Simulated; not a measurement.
Reactions of CH$_{4}$F$_{2}$N$_{2}$, SMILES `NC(N)(F)F`.

Program: an electronic-structure code. Geometries: PBE0-D4/def2-TZVP. ΔE: electronic, gas phase. CCSD(T)/CBS is the MP2 limit (def2-TZVPP, def2-QZVPP) plus CCSD(T) − MP2 in def2-TZVPP, frozen cores. This one scheme is used for every species, atoms too. Functionals use def2-TZVPP. Open shells (•) are unrestricted, without spin–orbit coupling. Spin–orbit coupling would lower the free atoms: a little for C, F. One conformer a species, not always the lowest.

```csv
reaction,MP2/CBS(def2) (kJ/mol),HF/CBS(def2) (kJ/mol),PBE-D4 (kJ/mol),CCSD(T)/CBS(def2) (kJ/mol)
`NC(N)(F)F` → C• + 2 F• + 4 H• + 2 N•,3425,2180,3471,3335
`NC(N)(F)F` + `N[SiH3]` → `NC(F)(F)N[SiH3]` + NH₃,-5,7,-4,-4
`NC(N)(F)F` → `F[C]F` + `NN`,445,392,419,419
`NC(N)(F)F` + `C=N` → `C=NC(N)(F)F` + NH₃,-1,9,1,1
`NC(N)(F)F` + NH₃ → `NC(N)(N)F` + H–F,5,33,22,11
`NC(N)(F)F` + `SS` → `NC(N)(F)SS` + H–F,-14,53,1,0
`NC(N)(F)F` + silanol → `NC(F)(F)O[SiH3]` + NH₃,12,6,10,9
`NC(N)(F)F` + H₂S → `NC(F)(F)S` + NH₃,41,62,37,43
```

Largest T1 diagnostic: 0.017, for `F[C]F`.

Wall times of runs on species here (2 to 12 atoms): PBE0-D4/def2-TZVPP single point (16 runs), 0.15 to 9.6 s each; MP2/def2-QZVPP single point (8 runs), 4.3 to 61 s each. They ran on 2 to 4 threads of various AMD EPYC, Arm Neoverse and Intel Xeon processors (where recorded). Some hosts were shared, and the program was a development build.
